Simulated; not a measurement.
A nudged elastic band was laid between two geometries of CH$_{2}$O$_{3}$Si (7 atoms, charge 0, multiplicity 1).

The calculation used an electronic-structure code, RKS PBE-D4/cc-pVDZ.

* movable images: 7
* climbing image: yes
* spring: 5.0 eV/Å²
* optimiser: quadratic models (default)
* start path: through a guess of the saddle point
* force threshold: 0.05 eV/Å
* iteration limit: 60
* end points: relaxed

Image 0:

```xyz
7
Properties=species:S:1:pos:R:3
O -1.454 -1.388 0.763
Si -0.215 -1.717 -0.343
C 0.362 0.243 -0.221
O -0.261 1.011 0.518
O 1.418 0.651 -0.957
H -1.387 -0.416 1.002
H 1.536 1.616 -0.762
```

Image 8:

```xyz
7
Properties=species:S:1:pos:R:3
O -0.651 -3.047 0.538
Si -0.910 -1.896 -0.503
C 0.138 0.073 0.177
O -0.650 1.032 0.623
O 1.189 0.451 -0.523
H -0.350 1.945 0.337
H 1.234 1.444 -0.650
```

(1) Which bonds break or form, and what moves?

(2) What energy profile does the band end with?

(3) What is the geometry of the highest image?

(4) What are the harmonic wavenumbers there?

## Answers

(1) Bonds broken: O1–H6. Bonds formed: O4–H6. The dihedral O1–Si2–C3–O4 goes from 0 to -107°.

(2) The forces met the threshold. The highest image is number 6 of 0 to 8, 2.46 eV above the first end and 0.35 eV above the last; the last end lies 2.11 eV above the first. A vibrational analysis at the climbing image gives one clearly imaginary mode, 527i cm⁻¹: a first-order saddle point. The orbitals stay closed-shell, which can raise the energy where a bond breaks towards radicals; this wasn't checked here.

```
image  path coordinate (Å)  energy (eV)  O1–H6 (Å)  O4–H6 (Å)  dihedral O1–Si2–C3–O4 (°)
    0                 0.00         0.00       1.00       1.88                          0
    1                 0.66         0.69       1.39       1.20                        -12
    2                 1.33         1.40       2.26       1.00                        -29
    3                 1.99         1.73       3.05       0.99                        -60
    4                 2.65         1.83       3.74       0.98                        -95
    5                 3.31         2.02       4.37       0.97                       -125
    6                 3.98         2.46       4.62       0.98                       -119
    7                 4.46         2.27       4.77       0.99                       -105
    8                 4.94         2.11       5.01       1.00                       -107
```

(3) 
```xyz
7
Properties=species:S:1:pos:R:3
O -0.771 -2.928 0.450
Si -0.794 -1.671 -0.505
C 0.174 0.057 0.102
O -0.716 1.106 0.215
O 1.319 0.423 -0.471
H -0.450 1.648 0.990
H 1.237 1.366 -0.781
```

(4) 527i, 65, 167, 215, 231, 435, 590, 670, 974, 1079, 1101, 1223, 1302, 3355, 3623 cm⁻¹.

Time of the run: 4.6 min on 1 CPU thread of a shared host.
